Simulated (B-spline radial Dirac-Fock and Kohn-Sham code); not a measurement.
**At⁶⁺: non-radiative channels of the L1 vacancy**

System: the At⁶⁺ ion, configuration [Xe] 4f14 5d10 6s1.

These are calculated numbers from a B-spline atomic structure program; the model is independent-particle radiative and Coulomb Auger rates from relativistic LDA hole-state orbitals, with Dirac-Fock energies. Kinetic energies are configuration averages from the vacuum level; the two-hole energies are estimated from single-hole states.

```
transition  kinetic energy (eV)  width (meV)  share (%)
   L1-L3M4                169.3         3450       26.0
   L1-L3M5                299.5         4340       32.7
   L1-L2N7                389.1          269        2.0
   L1-L3N1               2101.9          252        1.9
   L1-L3N4               2618.7          458        3.4
   L1-L3N5               2648.4          553        4.2
   L1-L3N6               2951.9          347        2.6
   L1-L3N7               2958.8          426        3.2
   L1-M1M3               9601.3          230        1.7
   L1-M4M5              11626.6          307        2.3
```

Coster-Kronig rates are the weakest part of this model and often come out 1.5 to 2.5 times too large. The listed channels hold 80 % of the non-radiative rate. Summed by principal shells, of 13.3 eV in all: LLM 58.7 %, LLN 22.0 %, LMM 10.4 %, LMN 4.3 %, LLO 3.3 %, LMO 0.7 %.
